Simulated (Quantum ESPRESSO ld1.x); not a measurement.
Values are calculated unless marked as measured or tabulated.
Po XI, 74 electrons, occupied as [Xe] 4f14 5d6.

Level of theory: Dirac Kohn-Sham, BLYP, spin-unpolarised, spherical densities, point nucleus; open shells are shared between the two j in proportion to 2j + 1 (ld1.x of Quantum ESPRESSO 7.5).

Energy parts (hartree):
| part | energy |
|---|---|
| total | -22220.38 |
| kinetic | 26124.33 |
| electron-nucleus | -56010.22 |
| Hartree | 8067.97 |
| exchange-correlation | -402.46 |

Orbitals (lengths in bohr, moments of r in powers of bohr; r(max) is where P^2 peaks; r(90%) holds 90 % of the orbital's charge):
orbital	occ.	eigenvalue (hartree)	r(90%)	r(max)	<1/r>	<r>
1s1/2	2	-3428.26	0.0285	0.0094	105.4	0.01553
2s1/2	2	-623.101	0.102	0.055	26.16	0.06464
2p1/2	2	-599.102	0.0887	0.041	26.09	0.05290
2p3/2	4	-508.779	0.101	0.048	20.52	0.06208
3s1/2	2	-155.705	0.248	0.157	9.582	0.1681
3p1/2	2	-144.870	0.239	0.146	9.486	0.1587
3p3/2	4	-124.571	0.262	0.162	8.027	0.1754
3d3/2	4	-106.919	0.236	0.125	7.929	0.1521
3d5/2	6	-102.633	0.243	0.129	7.610	0.1571
4s1/2	2	-40.7272	0.530	0.351	4.081	0.3696
4p1/2	2	-35.9968	0.537	0.348	3.970	0.3701
4p3/2	4	-30.9514	0.586	0.380	3.465	0.4049
4d3/2	4	-23.2816	0.606	0.368	3.274	0.4072
4d5/2	6	-22.3391	0.621	0.380	3.162	0.4182
4f5/2	6	-12.3561	0.667	0.332	2.847	0.4236
4f7/2	8	-12.1343	0.676	0.337	2.805	0.4294
5s1/2	2	-11.9973	1.12	0.751	1.756	0.7950
5p1/2	2	-10.2898	1.19	0.781	1.648	0.8360
5p3/2	4	-9.21069	1.29	0.846	1.475	0.9102
5d3/2	2.4	-6.68740	1.50	0.939	1.269	1.035
5d5/2	3.6	-6.52465	1.53	0.962	1.235	1.059
6s1/2	0	-5.13872	2.22	1.54	0.8421	1.592
6p1/2	0	-4.55003	2.38	1.64	0.7812	1.709
6p3/2	0	-4.25891	2.53	1.78	0.7236	1.823

The highest occupied level is 5d5/2 at -177.54 eV. Summed over all electrons, <r^2> = 21.10 bohr^2, which gives a Langevin (diamagnetic) susceptibility term of -16.7 x 10^-6 cm^3/mol. The density falls to 0.001 e/bohr^3 at r = 2.37 bohr.

Cost: the calculation behind this took 1.5 s of wall time on one thread (processor not recorded).
